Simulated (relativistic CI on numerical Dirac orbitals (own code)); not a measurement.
## Calculated levels, No15+

These numbers are calculated, not measured: Dirac-Coulomb-Breit CI, separate exchange-only KLI orbitals for each configuration, model QED (radiative potential, 1s self-energy scaled to tabulated hydrogen-like ionisation energies), unscaled Slater integrals (own radial code, finite nucleus).

CI space (outside the closed core [Kr] 4d10 4f14 5p6 5d10): 5s²5f⁷6s², 5s²5f⁹, 5s²5f⁸6s, 5s²5f⁶6s²7s, 5s²5f⁵6s²7s², 5s²5f⁷7s², 5f⁹6s². The list is cut by size and lacks configurations that can hold low levels.

The lowest level is 5s²5f⁷6s² ⁸S°7/2, with 69 % of that term; Hund's rules for 5s²5f⁷6s² give ⁸S° with J = 7/2, in agreement.

| No. | Configuration | Term | J | E (eV) | % | Next component (%) | Lifetime (s) |
| --- | --- | --- | --- | --- | --- | --- | --- |
| 1 | 5s²5f⁷6s² | ⁸S° | 7/2 | 0.0000 | 69 | 24 ⁶P° |  |
| 2 | 5s²5f⁷6s² | ⁴D° | 7/2 | 3.6527 | 15 | 13 ⁸S° | 3.46e-03 |
| 3 | 5s²5f⁷6s² | ⁶P° | 5/2 | 4.8760 | 36 | 29 ⁶D° | 1.96e-03 |
| 4 | 5s²5f⁷6s² | ⁶I° | 7/2 | 5.1327 | 34 | 23 ⁴H° | 4.03e-03 |
| 5 | 5s²5f⁷6s² | ⁶I° | 9/2 | 5.3376 | 36 | 23 ⁴H° | 1.15e-02 |
| 6 | 5s²5f⁷6s² | ⁶P° | 3/2 | 5.5789 | 52 | 25 ⁶D° | 1.21e-01 |
| 7 | 5s²5f⁷6s² | ⁶I° | 17/2 | 5.8119 | 55 | 29 ⁴K° |  |
| 8 | 5s²5f⁷6s² | ⁶I° | 11/2 | 6.0352 | 58 | 18 ⁴H° | 1.06e-01 |
| 9 | 5s²5f⁷6s² | ⁶I° | 13/2 | 6.3008 | 61 | 12 ⁴H° | 1.57e+00 |
| 10 | 5s²5f⁷6s² | ⁶I° | 15/2 | 6.4374 | 70 | 17 ⁴K° | 2.02e-01 |
| 11 | 5s²5f⁷6s² | ⁶D° | 9/2 | 6.4486 | 34 | 24 ⁶I° | 8.23e-03 |
| 12 | 5s²5f⁷6s² | ⁴D° | 7/2 | 6.9499 | 24 | 22 ⁶D° | 3.22e-03 |
| 13 | 5s²5f⁷6s² | ⁴G° | 5/2 | 7.4162 | 21 | 18 ⁴F° | 2.52e-03 |
| 14 | 5s²5f⁷6s² | ⁶I° | 7/2 | 7.6072 | 26 | 15 ⁶D° | 1.88e-03 |
| 15 | 5s²5f⁷6s² | ⁶G° | 11/2 | 7.8070 | 32 | 23 ⁶F° | 2.13e-02 |
| 16 | 5s²5f⁷6s² | ⁶D° | 1/2 | 7.8186 | 87 | 6 ⁴P° | 4.63e-03 |
| 17 | 5s²5f⁷6s² | ⁶P° | 5/2 | 7.8218 | 33 | 22 ⁶D° | 2.39e-03 |
| 18 | 5s²5f⁷6s² | ⁶G° | 9/2 | 7.9817 | 17 | 16 ⁴G° | 1.29e-02 |
| 19 | 5s²5f⁷6s² | ⁶D° | 3/2 | 7.9921 | 47 | 25 ⁶P° | 4.40e-03 |
| 20 | 5s²5f⁷6s² | ⁴N° | 17/2 | 8.1262 | 30 | 27 ²M° | 6.63e-03 |
| 21 | 5s²5f⁷6s² | ⁶G° | 3/2 | 8.2253 | 33 | 26 ⁴F° | 5.64e-03 |
| 22 | 5s²5f⁷6s² | ⁴H° | 13/2 | 8.5740 | 19 | 17 ²I° | 8.25e-03 |
| 23 | 5s²5f⁷6s² | ⁴G° | 11/2 | 8.5856 | 24 | 18 ²H° | 7.01e-03 |
| 24 | 5s²5f⁷6s² | ⁶G° | 13/2 | 8.7400 | 44 | 19 ⁴H° | 2.91e-02 |
| 25 | 5s²5f⁷6s² | ⁴G° | 9/2 | 9.0047 | 22 | 17 ⁶I° | 3.06e-03 |
| 26 | 5s²5f⁷6s² | ⁴F° | 7/2 | 9.0436 | 21 | 20 ⁴G° | 5.18e-03 |
| 27 | 5s²5f⁷6s² | ⁴D° | 1/2 | 9.1001 | 48 | 44 ⁶F° | 1.09e-02 |
| 28 | 5s²5f⁷6s² | ⁶G° | 7/2 | 9.2397 | 28 | 15 ⁶D° | 2.23e-03 |
| 29 | 5s²5f⁷6s² | ⁴N° | 19/2 | 9.3910 | 46 | 23 ⁴L° | 1.44e-02 |
| 30 | 5s²5f⁷6s² | ⁴I° | 15/2 | 9.5309 | 27 | 17 ⁶H° | 7.79e-03 |
| 31 | 5s²5f⁷6s² | ⁴L° | 13/2 | 9.5494 | 34 | 26 ⁴H° | 5.21e-03 |
| 32 | 5s²5f⁷6s² | ⁴N° | 23/2 | 9.5758 | 56 | 30 ²O° |  |
| 33 | 5s²5f⁷6s² | ⁶G° | 5/2 | 9.7332 | 26 | 25 ⁴G° | 4.20e-03 |
| 34 | 5s²5f⁷6s² | ⁴G° | 9/2 | 9.7803 | 20 | 18 ²H° | 1.52e-02 |
| 35 | 5s²5f⁷6s² | ⁴K° | 11/2 | 9.8613 | 32 | 19 ²I° | 3.54e-03 |
| 36 | 5s²5f⁷6s² | ⁴L° | 15/2 | 9.9051 | 51 | 14 ⁴K° | 3.95e-03 |
| 37 | 5s²5f⁷6s² | ⁴N° | 21/2 | 10.0234 | 65 | 13 ⁴M° | 2.76e-01 |
| 38 | 5s²5f⁷6s² | ⁴H° | 7/2 | 10.0517 | 33 | 18 ²G° | 1.73e-03 |
| 39 | 5s²5f⁷6s² | ⁶F° | 5/2 | 10.0579 | 25 | 21 ⁴F° | 8.01e-03 |
| 40 | 5s²5f⁷6s² | ⁶F° | 3/2 | 10.2083 | 31 | 29 ⁶G° | 5.13e-03 |
| 41 | 5s²5f⁷6s² | ⁴H° | 11/2 | 10.2089 | 29 | 22 ⁴G° | 4.02e-03 |
| 42 | 5s²5f⁷6s² | ⁴H° | 9/2 | 10.3406 | 27 | 17 ⁶G° | 3.17e-03 |
| 43 | 5s²5f⁷6s² | ⁴F° | 5/2 | 10.4504 | 23 | 20 ⁶H° | 1.86e-03 |
| 44 | 5s²5f⁷6s² | ⁴N° | 17/2 | 10.4855 | 34 | 29 ⁴L° | 3.57e-03 |
| 45 | 5s²5f⁷6s² | ²P° | 3/2 | 10.5362 | 18 | 16 ⁴S° | 2.06e-03 |
| 46 | 5s²5f⁷6s² | ⁶F° | 9/2 | 10.5446 | 22 | 21 ⁴H° | 2.65e-03 |
| 47 | 5s²5f⁷6s² | ⁶H° | 7/2 | 10.7207 | 18 | 15 ²F° | 1.67e-03 |
| 48 | 5s²5f⁷6s² | ⁴I° | 11/2 | 10.8631 | 23 | 17 ²I° | 6.34e-03 |
| 49 | 5s²5f⁷6s² | ⁶H° | 15/2 | 10.9076 | 30 | 19 ⁴L° | 4.84e-03 |
| 50 | 5s²5f⁷6s² | ⁶G° | 7/2 | 10.9078 | 27 | 18 ⁴G° | 5.64e-03 |
| 51 | 5s²5f⁷6s² | ⁴H° | 11/2 | 10.9423 | 28 | 23 ⁴G° | 2.91e-03 |
| 52 | 5s²5f⁷6s² | ⁴D° | 3/2 | 11.0461 | 41 | 14 ⁶F° | 1.76e-03 |
| 53 | 5s²5f⁷6s² | ⁴L° | 19/2 | 11.1248 | 54 | 29 ⁴N° | 1.59e-02 |
| 54 | 5s²5f⁷6s² | ⁴H° | 13/2 | 11.1588 | 32 | 29 ⁴I° | 1.45e-02 |
| 55 | 5s²5f⁷6s² | ⁴K° | 15/2 | 11.1990 | 33 | 32 ⁴I° | 6.75e-03 |
| 56 | 5s²5f⁷6s² | ²H° | 9/2 | 11.2276 | 21 | 19 ⁴I° | 5.16e-03 |
| 57 | 5s²5f⁷6s² | ⁴D° | 1/2 | 11.2742 | 73 | 17 ⁶F° | 1.15e-02 |
| 58 | 5s²5f⁷6s² | ⁴I° | 13/2 | 11.3262 | 50 | 13 ⁴H° | 5.43e-03 |
| 59 | 5s²5f⁷6s² | ²F° | 5/2 | 11.3613 | 21 | 20 ⁴G° | 1.52e-03 |
| 60 | 5s²5f⁷6s² | ⁴L° | 17/2 | 11.3951 | 30 | 29 ²L° | 4.31e-03 |
| 61 | 5s²5f⁷6s² | ⁴H° | 11/2 | 11.3993 | 28 | 17 ⁴I° | 3.29e-03 |
| 62 | 5s²5f⁷6s² | ⁴G° | 7/2 | 11.4555 | 37 | 15 ²F° | 1.71e-03 |
| 63 | 5s²5f⁷6s² | ⁴G° | 9/2 | 11.4648 | 32 | 19 ⁴H° | 6.44e-03 |
| 64 | 5s²5f⁷6s² | ⁴K° | 13/2 | 11.5975 | 28 | 25 ⁴L° | 4.37e-03 |
| 65 | 5s²5f⁷6s² | ⁴G° | 5/2 | 11.6977 | 53 | 13 ²F° | 5.13e-03 |
| 66 | 5s²5f⁷6s² | ⁴K° | 11/2 | 11.8085 | 28 | 14 ²H° | 3.24e-03 |
| 67 | 5s²5f⁷6s² | ⁶H° | 13/2 | 11.8698 | 25 | 24 ²I° | 2.63e-03 |
| 68 | 5s²5f⁷6s² | ⁴M° | 19/2 | 11.9038 | 29 | 25 ⁴L° | 1.44e-02 |
| 69 | 5s²5f⁷6s² | ⁴G° | 7/2 | 12.0040 | 30 | 19 ⁴F° | 3.47e-03 |
| 70 | 5s²5f⁷6s² | ²Q° | 23/2 | 12.0124 | 61 | 33 ⁴N° | 7.34e-03 |

Energies count from the lowest computed level; ° marks odd parity; lifetimes are radiative, by E1, M1, E2, M2 decay to levels of this space only; some are left blank where a channel outside the calculation adds to the decay or the decay crosses a small, uncertain gap.

The mean weight of the leading LS term, summed over parents, in these 70 levels is 36 %, and that of the leading jj configuration (from the same eigenvectors) 58 %, so jj coupling describes them better and the LS labels are nominal.

At this charge energies of transitions that change n are usually good to better than 1 %, and those within a shell (Δn = 0) to a few per cent. Terms inside the open d or f shell come out 10 to 20 % too wide with unscaled integrals. Levels and lines within the n = 5 or 6 shells can be off by up to 10 % or somewhat more, and those that change n by about 2 %, since core polarisation is missing.

LS names give the leading component of a level, which can be under half, so a name can repeat, a term be missing and a line seem to break the LS rules.

The run behind this needed 1.6 s (wall time) on one thread (processor not recorded).
